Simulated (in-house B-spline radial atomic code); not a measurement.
Atomic self-consistent-field run: Pa II (Pa+). Computed with an all-electron radial atomic-structure program (B-spline basis): Dirac-Kohn-Sham wB97X, spherical fractional occupations, Fermi nucleus of rms radius 5.69952 fm.

Command:
```bash
python run_scf.py task.json out
```
Settings (nuclear radius in fm, mass in u):
```
Z                91
configuration    [Rn] 5f2 7s2
hamiltonian      dirac
method           wb97x
spin_polarised   False
nucleus          fermi
rms_radius       5.69952
atomic_mass      231.03588
speed_of_light   137.035999084
```

Output (hartree, bohr):
```
 radial grid: 80 intervals, B-splines of order 8, outer radius 60 bohr

 iter        energy (Eh)    residual
    1      -27281.421145    1.47e+00
    2      -27284.874851    1.77e-01
    3      -27285.965408    5.27e-02
    4      -27286.080000    2.01e-02
    5      -27286.093556    7.73e-03
    6      -27286.096763    2.89e-03
    7      -27286.097084    1.01e-03
    8      -27286.097159    5.68e-04
    9      -27286.097170    8.66e-05
   10      -27286.097171    1.62e-05
   11      -27286.097171    7.29e-06
   12      -27286.097171    1.63e-06
   13      -27286.097171    2.03e-07

 total energy                    -27286.09717
 kinetic                           33177.1208
 electron-nucleus                 -70172.6363
 Hartree                           10177.9606
 exact exchange                      -84.2175
 exchange-correlation               -384.3248

 first-order corrections (not in the total)
   Gaunt                            40.4191
   retardation                      -4.2670
   frequency dependence             -0.9422
   self-energy                      32.3684
   Uehling                          -7.9438
   Wichmann-Kroll                    0.4173
   recoil                            0.0370

 orbital      occ     eigenvalue          <r>       <r^2>       <1/r>       <r^4>       r_max    small
 1s1/2      2.000     -4144.1117    0.0138807  0.00027025      120.11 2.08006e-07     0.00829  1.24e-01
 2s1/2      2.000      -772.2587    0.0574983  0.00398746     30.3039 2.83776e-05     0.04938  2.92e-02
 2p1/2      2.000      -744.8124    0.0466169  0.00275274     30.2701 1.62736e-05     0.03533  2.93e-02
 2p3/2      4.000      -611.5789    0.0567003  0.00391852     22.4985 3.01878e-05     0.04413  2.49e-02
 3s1/2      2.000      -194.9975     0.149621   0.0257777     11.0433  0.00100954      0.1393  1.00e-02
 3p1/2      2.000      -182.4040     0.140623   0.0231778     10.9546  0.00085767       0.129  9.96e-03
 3p3/2      4.000      -151.7480     0.158776   0.0293126     8.90392  0.00134597      0.1465  8.67e-03
 3d3/2      4.000      -131.5354     0.137035   0.0220387     8.80432 0.000855693      0.1128  8.55e-03
 3d5/2      6.000      -125.2847     0.142414   0.0236747     8.38535 0.000974116      0.1174  8.23e-03
 4s1/2      2.000       -49.8788     0.325743    0.119916     4.72944   0.0206248      0.3103  3.61e-03
 4p1/2      2.000       -44.1950     0.324237     0.11977     4.62136   0.0210612      0.3063  3.51e-03
 4p3/2      4.000       -36.2290     0.360263    0.147447     3.91936   0.0317425      0.3403  3.02e-03
 4d3/2      4.000       -27.0911     0.357647    0.147448     3.73722   0.0336175      0.3284  2.81e-03
 4d5/2      6.000       -25.6191     0.368558    0.156346      3.5903   0.0376982      0.3383  2.68e-03
 5s1/2      2.000       -11.3943     0.683911    0.522789      2.0816    0.383572      0.6483  1.13e-03
 5p1/2      2.000        -9.1924     0.712723    0.570318      1.9706    0.465067      0.6681  1.04e-03
 5p3/2      4.000        -7.3426        0.791    0.702059     1.71393    0.705653      0.7392  8.77e-04
 4f5/2      6.000       -13.6144     0.359461     0.15161     3.31619   0.0413509      0.2887  2.34e-03
 4f7/2      8.000       -13.2356     0.364905    0.156092     3.26097   0.0437364      0.2931  2.29e-03
 5d3/2      4.000        -4.0818     0.891033    0.901981     1.49048     1.23544      0.8022  6.90e-04
 5d5/2      6.000        -3.8067     0.919213    0.959963     1.43636     1.40188      0.8258  6.53e-04
 6s1/2      2.000        -2.1487      1.51582     2.56658    0.876085     9.46622       1.389  2.73e-04
 6p1/2      2.000        -1.4807      1.68832     3.20311    0.779189     15.2301       1.514  2.21e-04
 6p3/2      4.000        -1.1651      1.91855      4.1433    0.672285     25.8015       1.701  1.71e-04
 5f5/2      0.857        -0.2327      1.58166     3.18769    0.862874     26.2419       1.104  2.59e-04
 5f7/2      1.143        -0.2081      1.64249     3.47136    0.835646     32.3337       1.127  2.45e-04
 7s1/2      2.000        -0.4461      3.77629     15.9083    0.334009     364.924       3.375  4.54e-05
```

Run time, properties included: 23 s on 1 thread of Arm Neoverse V1, on a shared host.

For the Dirac Hamiltonian the kinetic term is c α·p + (β - 1)c².

Caution: exact exchange at fractional occupations of open shells leaves self-interaction of up to several eV.
